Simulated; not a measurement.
Breaking the Al1–H2 bond in AlH5O2 (SMILES O.[OH][AlH2]) (multiplicity 1 held, fragments rigid). Energies count from the point at 1.584 Å.
Geometry at that point (charge 0, multiplicity 1):
```xyz
8

Al     0.637    -0.338    -0.217
H      1.182    -1.614     0.547
H      1.637     0.673    -0.925
O     -0.979    -0.432    -0.868
H     -1.406    -1.254    -1.109
O     -0.127     0.916     1.163
H     -1.043     0.901     0.829
H      0.197     1.824     1.117
```

R- and RO- levels are restricted; in cc, def2 and unpolarised 6-31G sets they are followed outwards from rest. U- levels take the lowest unrestricted solution at each point, which mixes spins at long bonds. Active spaces are followed from a long bond inwards. Curves can end on different states.

Frozen-core correlation.

The values were computed with an electronic-structure code (Gaussian basis) for Hartree–Fock, density functionals and correlated methods. Each number belongs to the level named beside it.

Energies in kcal/mol.

```
R (Å)  U-MP2/cc-pV(D+d)Z  R-CCSD(T)/cc-pV(D+d)Z  U-CCSD(T)/cc-pV(D+d)Z  FIC-MRCISD on CASSCF(2,2)/cc-pV(D+d)Z  FIC-MRCISD+Q on CASSCF(2,2)/cc-pV(D+d)Z
-----  -----------------  ---------------------  ---------------------  -------------------------------------  ---------------------------------------
1.267               24.8                   24.7                   24.7                                   24.8                                     24.6
1.426                4.9                    5.0                    5.0                                    5.1                                      4.9
1.584                0.0                    0.0                    0.0                                    0.0                                      0.0
1.742                3.2                    3.0                    3.0                                    2.8                                      3.0
1.901               10.6                   10.2                   10.2                                    9.8                                     10.2
2.138               25.4                   24.1                   24.1                                   23.3                                     24.0
2.376               41.0                   38.4                   38.4                                   37.4                                     38.3
2.772               68.9                   59.1                   59.5                             (withheld)                                     58.9
3.168               79.6                   73.6                   74.7                                   72.1                                     73.5
3.643               84.0                   82.4                   85.2                                   81.9                                     83.4
4.277               85.7                   83.0                   89.0                             (withheld)                                     88.3
5.068               86.1                   77.5                   89.5                             (withheld)                                     89.6
```

Some entries are withheld; supply them.


- 2.772, FIC-MRCISD on CASSCF(2,2)/cc-pV(D+d)Z: 57.7
- 5.068, FIC-MRCISD on CASSCF(2,2)/cc-pV(D+d)Z: 88.1
- 4.277, FIC-MRCISD on CASSCF(2,2)/cc-pV(D+d)Z: 86.8

Doubts at one or more of the structures used: a spin-contaminated determinant (U-MP2/cc-pV(D+d)Z, U-CCSD(T)/cc-pV(D+d)Z); a restricted determinant that unrestricted orbitals would lower (R-CCSD(T)/cc-pV(D+d)Z); other coupled-cluster roots lie near (R-CCSD(T)/cc-pV(D+d)Z); T1 above 0.05 (R-CCSD(T)/cc-pV(D+d)Z, U-CCSD(T)/cc-pV(D+d)Z).

The program is a first-principles code.
